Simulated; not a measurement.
C8H24N4Ti⁺, that is Ti(NMe2)4 with one electron fewer. Charge 1, multiplicity 2. Geometry r2SCAN-D4/def2-SVP, that of the neutral singlet; atoms count from 1.

```csv
atom,x (Å),y (Å),z (Å)
Ti1,0.000,0.000,0.000
N2,-0.577,-1.420,-1.141
C3,-0.830,-2.705,-0.530
C4,-0.893,-1.384,-2.547
H5,-1.891,-3.021,-0.640
H6,-0.605,-2.672,0.552
H7,-0.205,-3.509,-0.975
H8,-0.707,-0.379,-2.959
H9,-0.284,-2.109,-3.128
H10,-1.959,-1.635,-2.740
N11,1.838,-0.262,0.454
C12,2.553,0.865,1.010
C13,2.669,-1.419,0.242
H14,2.974,0.638,2.013
H15,1.881,1.735,1.122
H16,3.403,1.181,0.366
H17,2.085,-2.239,-0.204
H18,3.519,-1.200,-0.442
H19,3.112,-1.792,1.191
N20,-1.050,0.014,1.596
C21,-2.479,-0.153,1.455
C22,-0.615,0.080,2.969
H23,-2.847,-1.071,1.964
H24,-2.758,-0.232,0.388
H25,-3.043,0.703,1.884
H26,0.480,0.182,3.023
H27,-1.066,0.943,3.506
H28,-0.897,-0.833,3.538
N29,-0.210,1.667,-0.909
C30,-1.161,2.722,-0.664
C31,0.756,1.993,-1.935
H32,-0.663,3.668,-0.357
H33,-1.857,2.436,0.140
H34,-1.762,2.958,-1.569
H35,1.481,1.169,-2.062
H36,0.274,2.167,-2.921
H37,1.334,2.911,-1.690
```

Single mean-field runs in def2-TZVP are fitted with def2-universal-jkfit.

Q: Estimate the Mulliken populations of the heavy atoms from the PBE0/def2-TZVP orbitals of the program.

A: 
```json
{"atom": "Ti1", "charge (e)": "0.86", "spin (α − β)": "-0.31", "d electrons": "2.36"}
{"atom": "N2", "charge (e)": "-0.30", "spin (α − β)": "0.31", "d electrons": "–"}
{"atom": "C3", "charge (e)": "-0.31", "spin (α − β)": "-0.01", "d electrons": "–"}
{"atom": "C4", "charge (e)": "-0.31", "spin (α − β)": "-0.02", "d electrons": "–"}
{"atom": "N11", "charge (e)": "-0.32", "spin (α − β)": "0.26", "d electrons": "–"}
{"atom": "C12", "charge (e)": "-0.31", "spin (α − β)": "-0.01", "d electrons": "–"}
{"atom": "C13", "charge (e)": "-0.31", "spin (α − β)": "-0.02", "d electrons": "–"}
{"atom": "N20", "charge (e)": "-0.30", "spin (α − β)": "0.31", "d electrons": "–"}
{"atom": "C21", "charge (e)": "-0.31", "spin (α − β)": "-0.01", "d electrons": "–"}
{"atom": "C22", "charge (e)": "-0.31", "spin (α − β)": "-0.02", "d electrons": "–"}
{"atom": "N29", "charge (e)": "-0.32", "spin (α − β)": "0.26", "d electrons": "–"}
{"atom": "C30", "charge (e)": "-0.31", "spin (α − β)": "-0.02", "d electrons": "–"}
{"atom": "C31", "charge (e)": "-0.31", "spin (α − β)": "-0.01", "d electrons": "–"}
```
Mulliken values and Mayer orders depend strongly on the basis.

Q: Where does the spin sit?

A: Summed by element: Ti -0.31, N 1.14, C -0.12, H 0.29, of 1 unpaired in all. Largest on single atoms: N2 0.31, N20 0.31, Ti1 -0.31.

Q: And the Mayer bond orders between bonded heavy atoms (over 0.3)?

A: Ti1–N2 1.05 (1.91 Å); Ti1–N11 1.06 (1.91 Å); Ti1–N20 1.05 (1.91 Å); Ti1–N29 1.06 (1.91 Å); N2–C3 0.92 (1.45 Å); N2–C4 0.96 (1.44 Å); N11–C12 0.92 (1.45 Å); N11–C13 0.95 (1.44 Å); N20–C21 0.92 (1.45 Å); N20–C22 0.96 (1.44 Å); N29–C30 0.95 (1.44 Å); N29–C31 0.92 (1.45 Å).
